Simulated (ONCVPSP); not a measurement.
**What one change does to a pseudopotential (Np (Z = 93), ONCV)**

Np (Z = 93), optimised norm-conserving Vanderbilt (ONCV), made with ONCVPSP 4.0.1 (PBE, scalar-relativistic). Core [Xe] 4f14, reference 5d10 5f4 6s2 6p6 6d1 7s1 (charge +1). Waves: 6s+7s: rc 2.05 bohr, ncon 3, nbas 6, qcut 5.8 1/bohr, 2 projectors; 6p: rc 1.70 bohr, ncon 3, nbas 8, qcut 5.8 1/bohr, 1 projector; 5d+6d: rc 1.45 bohr, ncon 4, nbas 9, qcut 12.8 1/bohr, 2 projectors; 5f: rc 1.20 bohr, ncon 4, nbas 8, qcut 8.4 1/bohr, local. Local part: the f channel. Core correction: Teter function, parameters optimised by the program.

Change: f: nproj 1; local potential polynomial inside 0.85 bohr (lpopt 5, dvloc0 -1 Ha).

Cutoffs: the cutoffs (Ha) at which the residual kinetic energy of the hardest occupied pseudo-wave falls to 1 and 0.1 mHa per electron; they do not see the model core or the augmentation charge, which bear on the density cutoff. Errors are all-electron minus pseudo energies relative to the spin-unpolarised reference configuration.

Problem. What does the change do?

Solution. The potential gets neither clearly harder nor softer (172 Ha and 197 Ha → 172 Ha and 197 Ha); the bound ghosts move from p to p, s; the lowest positive-energy flag moves from s at 11.0 eV to s at 56.7 eV; the number of tests with a reliable result goes from 3 to 4; the errors of the 3 common tests hardly move; the range in which the p phases agree narrows (upper end 4.5 → 1.0). In the separable form a ghost depends on how the local part lies against the semilocal potential of the channel, so the choice of the local part can create or remove one.

| quantity | base | changed |
| --- | --- | --- |
| cutoff, loose | 172 Ha | 172 Ha |
| cutoff, tight | 197 Ha | 197 Ha |
| bound ghosts | p | s, p |
| GHOST(+) flags under 300 eV | s at 11.0 eV | s at 56.7 eV |
| tests with a reliable result | 3 of 4 | 4 of 4 |
| error for 5d10 5f4 6s2 6p6 6d1 7s2, meV [ΔE -6.82 eV] | +3.8 | +3.8 |
| error for 5d10 5f4 6s2 6p6 6d1 7s0, meV [ΔE 12.25 eV] | -6.5 | -6.4 |
| error for 5d10 5f4 6s2 6p6 6d0 7s0, meV [ΔE 30.60 eV] | -13 | -12 |
| s: phases at 2.08 bohr within 0.05 rad from the reference energy up to (Ha; the scan ends near 5) | 0.3 | 1.2 |
| p: phases at 1.73 bohr within 0.05 rad from the reference energy up to (Ha; the scan ends near 5) | 4.5 | 1.0 |
| d: phases at 1.47 bohr within 0.05 rad from the reference energy up to (Ha; the scan ends near 5) | to the end of the scan | to the end of the scan |
| f: phases at 1.22 bohr within 0.05 rad from the reference energy up to (Ha; the scan ends near 5) | to the end of the scan | to the end of the scan |
| rms error of d²Exc/dni dnj with the model core, mHa | 0.68 | 0.68 |

 A true bound ghost makes a file unfit for plane-wave use even where its test errors are small: the radial tests pick states by their node count and pass the ghost by.

The phases are scanned on a grid, which can step over a narrow ghost, so a range of agreement may be shorter than given.

Of two timed runs behind this, the shorter needed 8.6 s of wall time and the longer 9.1 s, on one thread (processor not recorded).
